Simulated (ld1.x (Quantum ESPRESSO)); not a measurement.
# Building the PAW potential for Rb (PBE, fully relativistic).

ld1.x (Quantum ESPRESSO) 7.5 was run on this input:

```
&input
   title='Rb', zed=37., rel=2, dft='PBE', iswitch=3,
   config='[Kr] 4d1 4f-2 5s0 5p0', rel_dist='average',
   nld=7, rlderiv=5.15, eminld=-2.0, emaxld=5.0, deld=0.02
 /
 &inputp
   pseudotype=3, lpaw=.true., tm=.true., lloc=-2, rcloc=4.05,
   nlcc=.true., new_core_ps=.true.,
   which_augfun='PSQ', rmatch_augfun_nc=.true.,
   file_pseudopw='Rb.UPF', file_wfcaegen='ae.wfc', file_wfcncgen='nc.wfc', file_beta='beta', file_chi='chi', file_wfcusgen='us.wfc'
 /
8
5S  1  0   0.00   0.00  3.60  4.45  0.0
5S  1  0   0.00   1.70  3.60  4.45  0.0
5P  2  1   0.00   0.00  3.65  4.30  0.0
5P  2  1   0.00   3.00  3.65  4.30  0.0
4D  3  2   1.00   0.00  3.60  4.75  0.0
4D  3  2   0.00   0.35  3.60  4.75  0.0
4F  4  3  -2.00   0.35  3.55  3.85  0.0
4F  4  3  -2.00   1.60  3.55  3.85  0.0
 &test
   configts(1)='4d1 5s0 5p0'
 /
```

Command:

```bash
ld1.x < Rb.in > Rb.out
```

The program printed (shortened: banner, matrices, multipoles, cross overlaps and the repeated all-electron block are left out):

```
[... start of the log left out ...]
      Problem with multipole  6  1: 11  3 l3=  4      0.0000105
      Problem with multipole  6  1: 12  3 l3=  4      0.0000105
      Problem with multipole  7  2: 11  3 l3=  5     -0.0000155
      Problem with multipole  7  2: 12  3 l3=  5     -0.0000155
      Problem with multipole  7  2: 13  3 l3=  5     -0.0000181
      Problem with multipole  7  2: 14  3 l3=  5     -0.0000181
      Problem with multipole  8  2: 11  3 l3=  5     -0.0000158
      Problem with multipole  8  2: 12  3 l3=  5     -0.0000158
      Problem with multipole  8  2: 13  3 l3=  5     -0.0000184
      Problem with multipole  8  2: 14  3 l3=  5     -0.0000183
      Problem with multipole  9  2: 11  3 l3=  5      0.0000261
      Problem with multipole  9  2: 12  3 l3=  5      0.0000262
      Problem with multipole  9  2: 13  3 l3=  5      0.0000404
      Problem with multipole  9  2: 14  3 l3=  5      0.0000404
      Problem with multipole 10  2: 11  3 l3=  5      0.0000244
      Problem with multipole 10  2: 12  3 l3=  5      0.0000244
      Problem with multipole 10  2: 13  3 l3=  5      0.0000378
      Problem with multipole 10  2: 14  3 l3=  5      0.0000378
      Problem with multipole 11  3: 11  3 l3=  6     -0.0000749
      Problem with multipole 11  3: 12  3 l3=  6     -0.0000716
      Problem with multipole 11  3: 13  3 l3=  6     -0.0000263
      Problem with multipole 11  3: 14  3 l3=  6     -0.0000250
      Problem with multipole 12  3: 12  3 l3=  6     -0.0000729
      Problem with multipole 12  3: 13  3 l3=  6     -0.0000272
      Problem with multipole 12  3: 14  3 l3=  6     -0.0000279
      Problem with multipole 14  3: 14  3 l3=  6     -0.0000104

     Q pseudized with Bessel functions
     Expected ecutrho=      46.6015 due to l1=  3   l2=  3

 %%%%%%%%%%%%%%%%%%%%%%%%%%%%%%%%%%%%%%%%%%%%%%%%%%%%%%%%%%%%%%%%%%%%%%%%%%%%%%
     Error in routine new_paw_hamiltonian (1):
     negative rho
 %%%%%%%%%%%%%%%%%%%%%%%%%%%%%%%%%%%%%%%%%%%%%%%%%%%%%%%%%%%%%%%%%%%%%%%%%%%%%%

     stopping ...
```

The run stopped because the spherical valence density built from the smooth waves and the augmentation charge turned negative at some radius.

The run took about 0.74 s on one core of a shared server CPU.
